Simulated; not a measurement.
Isoelectronic series with 31 electrons, all held in the configuration [Ar] 3d10 4s2 4p1, which need not be the ground one along the series. All-electron calculation, scalar-relativistic Kohn-Sham, SCAN, spin-unpolarised, spherical densities, finite nucleus; meta-GGA in the generalised Kohn-Sham scheme; Fermi nuclear charge, rms radius of each element as measured or else 0.836 A^(1/3) + 0.57 fm. Program: a radial shooting solver on a logarithmic mesh with Libxc functionals. Total energies (hartree) and mean radii <r> (bohr):

| ion | E (hartree) | 4p | 4s | 3d |
|---|---|---|---|---|
| Po53+ | -20021.5837 | 0.3382 | 0.3280 | 0.1507 |
| Rn55+ | -21156.6837 | 0.3273 | 0.3169 | 0.1462 |
| Ra57+ | -22332.2145 | 0.3170 | 0.3063 | 0.1420 |
| Th59+ | -23549.0822 | 0.3074 | 0.2962 | 0.1381 |
| U61+ | -24808.6603 | 0.2982 | 0.2866 | 0.1343 |
| Pu63+ | -26112.5950 | 0.2895 | 0.2775 | 0.1307 |
| Cm65+ | -27463.0880 | 0.2813 | 0.2688 | 0.1273 |
| Cf67+ | -28860.5856 | 0.2734 | 0.2604 | 0.1240 |
| Fm69+ | -30307.4252 | 0.2660 | 0.2524 | 0.1209 |
| No71+ | -31806.0710 | 0.2588 | 0.2447 | 0.1180 |
| Rf73+ | -33358.0447 | 0.2520 | 0.2373 | 0.1152 |
| Sg75+ | -34966.8710 | 0.2456 | 0.2301 | 0.1125 |
| Hs77+ | -36635.1448 | 0.2393 | 0.2232 | 0.1099 |
| Ds79+ | -38363.7103 | 0.2334 | 0.2166 | 0.1074 |

Timing: 14 timed runs behind this took 0.09 to 0.1 s of wall time each (median 0.1 s), on one thread (processor not recorded).
